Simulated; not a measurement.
Program: an electronic-structure code. Geometries: PBE0-D4/def2-TZVP. ΔE: electronic, gas phase. CCSD(T)/CBS adds triple-zeta CCSD(T) − MP2 to the extrapolated MP2 energy (def2 sets, frozen cores). Functionals use def2-TZVPP. B3LYP here is the variant with VWN-RPA as its local correlation; programs differ in this. def2 core potentials past Kr. For In outer-core shells are correlated without core-valence functions, which leaves a few kJ/mol of doubt a bond. Each species was taken in one conformer, which may not be the lowest.

Reaction (formal exchange of groups at the In–H bond): `[CH3][InH][Cl]` + `CCCNC` → `C[NH][In]([CH3])[Cl]` + `CCC`

(1) Is it downhill or uphill in electronic energy at CCSD(T)/CBS, and by how much? (Best estimate.)

(2) What do these levels give: PBE-D4, B3LYP-D4, ωB97X-V, B3LYP, HF/def2-TZVPP, HF/CBS(def2)? (Best estimate.)

Largest T1 diagnostic among the species: 0.013.

Results:

(1) The calculation gave: Downhill: ΔE = -19.4 kcal/mol.

(2) The program gave: PBE-D4 -16.6, B3LYP-D4 -17.2, ωB97X-V -16.3, B3LYP -18.1, HF/def2-TZVPP -16.7, HF/CBS(def2) -16.9 kcal/mol.

From PBE to PBE0 (25 % exact exchange), in def2-TZVPP and without D4, ΔE moves by +0.7 kcal/mol. In def2-TZVPP, CCSD(T) changes the Hartree–Fock value by −1.4 kcal/mol (the triples alone add −0.4 kcal/mol) and MP2 changes it by −3.0 kcal/mol. The D4 term adds +0.9 kcal/mol with B3LYP and +0.5 kcal/mol with PBE0; it sums over pairs of atoms, weighted by their polarisabilities, and B3LYP, whose exchange is more repulsive, gets the larger term.

Wall times of runs on species here (7 to 16 atoms): PBE-D4/def2-TZVPP single point (4 runs), 2.6 to 11 s each on 2 to 4 threads, plus one NVIDIA H100 GPU for one of the runs; PBE0-D4/def2-TZVP vibrational analysis (3 runs), 69 s to 2.6 min each on 2 to 4 threads. They ran on AMD EPYC 7R13 or Intel Xeon Platinum 8581C (where recorded). Some hosts and some GPUs were shared, and the program was a development build.
